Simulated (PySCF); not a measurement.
Ions at one geometry of [ThCl2]2+

PySCF 2.14.0, RKS PBE0, Th Stuttgart RSC 1997 with ECP60, Cl def2-SVP; non-relativistic Hamiltonian with scalar-relativistic core potentials where named; density fitting; no spin-orbit coupling; singlets restricted, open shells unrestricted. The geometry is relaxed for charge +2, singlet, vacuum:

```xyz
3

Th    0.0000    0.0000   -0.5310
Cl    1.8803    0.0000    0.9661
Cl   -1.8803    0.0000    0.9661
```

Energies count from the relaxed state; an electron taken off or put on is at rest in vacuum. Charges and spins are Mulliken's.

| state | energy (eV) | spin squared | charge on Th1 (e) | spin on Th1 (e) | dipole about the centre of mass (D) |
| --- | --- | --- | --- | --- | --- |
| charge +2, singlet, vacuum | 0.00 | 0.00 | 1.75 | 0.00 | 4.60 |
| charge +3, doublet, vacuum | 22.14 | 0.77 | 2.11 | -0.11 | 1.19 |

Task: What does the state charge +1, doublet, vacuum give?

Result: energy (eV) -12.01, spin squared 0.75, charge on Th1 (e) 1.08, spin on Th1 (e) 1.05, dipole about the centre of mass (D) 4.59.

With an electron taken off (doublet) the charges change, summed by element, by Th +0.36 e, Cl +0.64 e. The vertical ionisation energy is 22.14 eV, against −ε(HOMO) = 19.88 eV of the relaxed state. The level lies 2.3 eV too high, as is usual for semilocal functionals and global hybrids, which keep a self-interaction error.

With an electron put on (doublet) the charges change, summed by element, by Th -0.67 e, Cl -0.33 e. The vertical electron affinity is 12.01 eV, against −ε(LUMO) = 13.76 eV of the relaxed state.

Open shells may have lower solutions than those found.

No other spin state of this charge was computed.

Timing: 4 timed runs behind this (inputs of 3 atoms) needed 3.3 to 41 s of wall time each, on 2 threads of Arm Neoverse V2. The hosts were shared, so the times are rough.
